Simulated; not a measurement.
Reactions of C$_{3}$H$_{11}$NO$_{3}$Ti (`CC(C)[NH][Ti]([OH])([OH])[OH]`).

Isolated molecules relaxed with PBE0-D4/def2-TZVP; ΔE leaves out vibrations. CCSD(T)/CBS adds triple-zeta CCSD(T) − MP2 to the extrapolated MP2 energy (def2 sets, frozen cores). This one scheme is used for every species. For Ti outer-core shells are correlated without core-valence functions, which leaves a few kJ/mol of doubt a bond. Scalar relativity is left out up to krypton. One conformer a species, not always the lowest.

Task: Order these by ΔE at CCSD(T)/CBS, lowest first. (Estimate.)
A. `CC(C)[NH][Ti]([OH])([OH])[OH]` → `[NH2][Ti]([OH])([OH])[OH]` + `C=CC`
B. `CC(C)[NH][Ti]([OH])([OH])[OH]` → `C[O][Ti]([NH2])([O]C)[O]C`
C. `CC(C)[NH][Ti]([OH])([OH])[OH]` + H₂ → `CCC` + `[NH2][Ti]([OH])([OH])[OH]`
D. `CC(C)[NH][Ti]([OH])([OH])[OH]` + HCl → `[OH][Ti]([OH])([OH])[Cl]` + `CC(C)N`
E. `CC(C)[NH][Ti]([OH])([OH])[OH]` + `CC1=CC(C(F)(F)F)=[O+][Ti-]([Cl])([Cl])([Cl])[O]1` → `CC1=CC(C(F)(F)F)=[O+][Ti-]([OH])([OH])([OH])[O]1` + `CC(C)[NH][Ti]([Cl])([Cl])[Cl]`
F. `CC(C)[NH][Ti]([OH])([OH])[OH]` + NH₃ → `[NH2][Ti]([OH])([OH])[OH]` + `CC(C)N`
G. `CC(C)[NH][Ti]([OH])([OH])[OH]` + `CCNC` → `CC[N](C)[Ti]([OH])([OH])[OH]` + `CC(C)N`
H. `CC(C)[NH][Ti]([OH])([OH])[OH]` → `CC[N](C)[Ti]([OH])([OH])[OH]`

Result: D (-79.0 kJ/mol), C (-70.0 kJ/mol), E (-42.9 kJ/mol), G (-5.1 kJ/mol), F (+12.3 kJ/mol), H (+35.4 kJ/mol), A (+84.8 kJ/mol), B (+127.9 kJ/mol).

Largest T1 diagnostic: 0.024, for `[OH][Ti]([OH])([OH])[Cl]`.

Wall-clock times of runs on species here (2 to 21 atoms): PBE0-D4/def2-TZVP relaxation (15 runs), 0.15 to 73 s each on 2 to 11 threads, plus one NVIDIA H100 GPU for 6 of the runs; PBE0-D4/def2-TZVP vibrational analysis (10 runs), 0.15 s to 4.6 min each on 2 to 5 threads, plus one NVIDIA H100 GPU for one of the runs. They ran on various AMD EPYC and Arm Neoverse processors (where recorded). Some hosts and some GPUs were shared, and the program was a development build.
